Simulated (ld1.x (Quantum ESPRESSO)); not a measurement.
## PBE ultrasoft dataset for iridium, non-relativistic all-electron reference.

Input for ld1.x (Quantum ESPRESSO) 7.5:

```
&input
   title='Ir', zed=77., rel=0, dft='PBE', iswitch=3,
   config='[Xe] 4f14 5d7 6s1 6p0',
   nld=4, rlderiv=2.00, eminld=-8.0, emaxld=5.0, deld=0.04
 /
 &inputp
   pseudotype=3, tm=.true., lloc=-2, rcloc=0.40,
   nlcc=.false.,
   file_pseudopw='Ir.UPF', file_wfcaegen='ae.wfc', file_wfcncgen='nc.wfc', file_beta='beta', file_chi='chi', file_wfcusgen='us.wfc'
 /
8
5S  1  0   2.00   0.00  1.55  1.85  0.0
6S  2  0   1.00   0.00  1.55  1.85  0.0
5P  2  1   6.00   0.00  0.45  0.50  0.0
6P  3  1   0.00   0.00  0.45  0.50  0.0
5D  3  2   7.00   0.00  1.20  1.40  0.0
5D  3  2   0.00  -0.45  1.20  1.40  0.0
4F  4  3  14.00   0.00  0.50  0.55  0.0
4F  4  3   0.00  -4.10  0.50  0.55  0.0
 &test
   configts(1)='4f14 5s2 5p6 5d7 6s1 6p0'
 /
```

Command:

```bash
ld1.x < Ir.in > Ir.out
```

Resulting log (shortened: banner, matrices, multipoles, cross overlaps and the repeated all-electron block are left out):

```
[... start of the log left out ...]

      Wfc   4F  rcut= 0.500  Using Troullier-Martins method
      Wfc-us  4F rcutus= 0.552  Estimated cut-off energy=   518.92 Ry

       Warning: n=2, l=1 expected 0 nodes, found 1
       Setting wfc to zero for this iteration
       (This warning will only be printed once per wavefunction)

       Zero norm: self consistency problem; state:  3 (l=  1, j=0.0)

     ------------------- End of pseudopotential generation -------------------

     Computing logarithmic derivative in   1.98867

       Warning: n=1, l=0 expected 0 nodes, found 1
       Setting wfc to zero for this iteration
       (This warning will only be printed once per wavefunction)

       Zero norm: self consistency problem; state:  2 (l=  0, j=0.0)
       Zero norm: self consistency problem; state:  3 (l=  1, j=0.0)

       Warning: n=3, l=2 expected 0 nodes, found 1
       Setting wfc to zero for this iteration
       (This warning will only be printed once per wavefunction)

       Zero norm: self consistency problem; state:  4 (l=  2, j=0.0)
       Zero norm: self consistency problem; state:  2 (l=  0, j=0.0)
       Zero norm: self consistency problem; state:  3 (l=  1, j=0.0)
       Zero norm: self consistency problem; state:  4 (l=  2, j=0.0)

 %%%%%%%%%%%%%%%%%%%%%%%%%%%%%%%%%%%%%%%%%%%%%%%%%%%%%%%%%%%%%%%%%%%%%%%%%%%%%%
     Error in routine chargeps (1):
     negative rho
 %%%%%%%%%%%%%%%%%%%%%%%%%%%%%%%%%%%%%%%%%%%%%%%%%%%%%%%%%%%%%%%%%%%%%%%%%%%%%%

     stopping ...
```

The run stopped because the pseudo-density turned negative during the self-consistent test, most likely because a state had been found with a wrong node count and its wave set to zero before.

The run took about 0.58 s on one core of a shared server CPU.
